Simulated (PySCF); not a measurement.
Someone meant to run CASSCF(8,7)/STO-3G in PySCF on C3H10BClOSi (SMILES C[Si](C)(C)B(O)Cl), singlet, at a GFN2-xTB geometry.

Here is a job for PySCF.
```python
from pyscf import gto, scf, mcscf
import numpy

mol = gto.M(
    atom='''
B     0.77002865   -0.09547827    0.81341264
Cl    0.16636541   -1.14287286    2.10279384
O     1.97501217    0.43622596    0.96474401
H     2.47907950    0.23872815    1.75986251
Si   -0.32749075    0.29594025   -0.80639554
C     0.68860006    1.18223468   -2.16294613
C    -1.81356513    1.42719825   -0.36925563
C    -1.05677606   -1.30066334   -1.57560097
H     0.07596756    1.42749693   -3.02466096
H     1.11704241    2.10670316   -1.78875235
H     1.50982612    0.56224209   -2.50919872
H    -1.48256899    2.38729397    0.01609507
H    -2.44482012    0.97115443    0.38781814
H    -2.43266337    1.61886834   -1.23998633
H    -1.65214564   -1.84721831   -0.85019267
H    -0.27521229   -1.96927106   -1.92501001
H    -1.69764057   -1.07535631   -2.42213136
''',
    basis='sto-3g',
    verbose=3,
)

mf = scf.RHF(mol)
mf.kernel()
mc = mcscf.CASSCF(mf, 7, 8)
mc.fix_spin_(ss=0.0)
mc.max_cycle_macro = 1
mc.kernel()
occ = numpy.linalg.eigvalsh(mc.fcisolver.make_rdm1(mc.ci, mc.ncas, mc.nelecas))[::-1]
ss = mc.fcisolver.spin_square(mc.ci, mc.ncas, mc.nelecas)[0]
print('natural occupations', occ.round(4), ' <S^2>', round(ss, 4))
```

What the program printed (banner, timings and long lists left out):

```
converged SCF energy = -956.607700997241
CASSCF energy = -956.618914211194
CASCI E = -956.618914211194  E(CI) = -9.74129561927953  S^2 = 0.0000000
natural occupations [1.9986 1.9975 1.9939 1.99   0.009  0.0071 0.0041]  <S^2> 0.0
```

Problem. What went wrong, and how is it mended?

Solution. max_cycle_macro is too small. The orbital optimisation stops unconverged after one macro-iteration, at -956.61891 Eh. The printout gives no warning (the `converged` line refers to the RHF step), so check `mc.converged`. Mend: leave the default.
```diff
 mc.fix_spin_(ss=0.0)
-mc.max_cycle_macro = 1
 mc.kernel()
```
The mended run converges to -956.64769 Eh.
